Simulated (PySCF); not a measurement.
## C₆ coefficients of unlike pairs at PBE0

Calculated with PySCF 2.14 from the dipole response of each species, C₆(A,B) = (3/π) ∫ α_A(iu) α_B(iu) du, in atomic units, from isotropic polarisabilities. For ions this is the dispersion term alone; charge-induced terms of lower order in 1/R come first.

```csv
species,configuration,basis,relativity,α (bohr³),C₆ (like pair)
Rn,[Rn] (1S),"aug-cc-pwCVTZ-DK3 with one added diffuse shell each of s, d, f type (12s10p9d6f1g)",spin-free X2C,34.28,421.4
Co,[Ar] 3d7 4s2 (4F),aug-cc-pwCVTZ (10s9p7d4f3g),none,58.72,506.3
F⁺,[He] 2s2 2p4 (3P),aug-cc-pVTZ (5s4p3d2f),none,1.821,3.416
He,1s2 (1S),dyall-av3z (10s3p2d),spin-free X2C,1.456,1.591
```

**Question.** Estimate C₆ for Co with Rn.

**Answer.** The integral gives 427.1. The combination rule 2 C_A C_B / (C_A α_B/α_A + C_B α_A/α_B) gives 419.4 and the geometric mean 461.9.

No spin-orbit coupling is included.

The other pairs:

| pair | C₆ |
| --- | --- |
| He, F⁺ | 2.294 |
| F⁺, Rn | 34.24 |
| He, Co | 22.43 |
| He, Rn | 24.72 |
| F⁺, Co | 29.89 |
